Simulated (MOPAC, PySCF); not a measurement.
[Zn(F)(N(CH3)2)], neutral singlet in the gas phase. 

Cartesian coordinates (Å):
```xyz
11

Zn    -0.4924    -0.3429     0.0171
F      0.0089     1.2503    -0.4856
N     -0.8869    -1.9886     0.6756
C     -0.4518    -3.1815    -0.0323
C     -2.1015    -2.1929     1.4478
H     -0.2689    -4.0118     0.6850
H     -1.1909    -3.5597    -0.7782
H      0.4977    -2.9970    -0.5665
H     -2.9858    -2.4835     0.8319
H     -1.9528    -3.0034     2.1951
H     -2.3698    -1.2787     2.0074
```
Charge 0, multiplicity 1.

All levels are single points at this geometry (TPSS-D3(BJ)/def2-SVP); Pople sets use spherical d functions. Orbital energies aren't observables, and empty levels follow the basis.

```tsv
level	HOMO (eV)	LUMO (eV)	gap (eV)	dipole (D)	vertical IE, Delta-SCF (eV)
B3LYP-D3(BJ)/def2-TZVP in PySCF	-6.04	-1.31	4.72	2.53	–
TPSSh-D3(BJ)/def2-TZVP in PySCF	-5.51	-1.32	4.19	2.46	–
B3LYP/3-21G in PySCF	-5.34	-0.79	4.55	2.09	–
B3LYP/6-31G* (LANL2DZ on Zn) in PySCF	-5.58	-1.11	4.47	2.11	7.93
M06-2X/6-31G* (LANL2DZ on Zn) in PySCF	-7.13	-0.06	7.07	2.18	–
SVWN5/6-31G* (LANL2DZ on Zn) in PySCF	-4.61	-1.92	2.69	2.20	8.01
HF/3-21G in PySCF	-8.83	1.98	10.81	2.31	–
HF/STO-3G in PySCF	-4.81	6.26	11.07	0.65	–
PM7 in MOPAC	-7.92	1.10	9.02	3.07	–
```
